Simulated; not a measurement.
Reaction (formal exchange of groups at the Si–O bond): `O[SiH2]OCF` + `BCl` → `FCO[SiH2]BCl` + H₂O

Calculated with an electronic-structure code (gas phase, PBE0-D4/def2-TZVP geometries, no zero-point term in ΔE). CCSD(T)/CBS is the MP2 limit (def2-TZVPP, def2-QZVPP) plus CCSD(T) − MP2 in def2-TZVPP, frozen cores. This one scheme is used for every species. Functionals use def2-TZVPP. One conformer a species, not always the lowest.

CCSD(T)/CBS gives +1.32 eV.

Q: Another level gave +1.38 eV. Which?
A. CCSD/def2-TZVPP
B. B2PLYP/def2-TZVPP
C. ωB97X-V/def2-TZVPP
D. PBE0-D4/def2-TZVPP

A: A. CCSD/def2-TZVPP 1.38, ωB97X-V 1.33, B2PLYP 1.42, PBE0-D4 1.21 eV.

Largest T1 diagnostic among the species: 0.013.

The D4 term adds −0.06 eV with B3LYP and −0.03 eV with PBE0; it sums over pairs of atoms, weighted by their polarisabilities, and B3LYP, whose exchange is more repulsive, gets the larger term. In def2-TZVPP, CCSD(T) changes the Hartree–Fock value by −0.25 eV (the triples alone add −0.03 eV) and MP2 changes it by −0.18 eV. From PBE to PBE0 (25 % exact exchange), in def2-TZVPP and without D4, ΔE moves by +0.07 eV.

B3LYP here is the variant with VWN-RPA as its local correlation; programs differ in this.

CCSD(T)/CBS has its own doubt, a few kJ/mol and more with outer-core shells, so smaller differences from it don't rank the levels.

Wall-clock times of runs on species here (3 to 11 atoms): PBE0-D4/def2-TZVP vibrational analysis (2 runs), 0.8 to 3.1 s each on 2 threads; CCSD(T)/def2-TZVPP single point (4 runs), 0.3 s to 3.5 min each on 2 to 4 threads. They ran on Arm Neoverse N1 or Intel Xeon Platinum 8259CL (where recorded). Some hosts were shared with other jobs. The program was a development build.
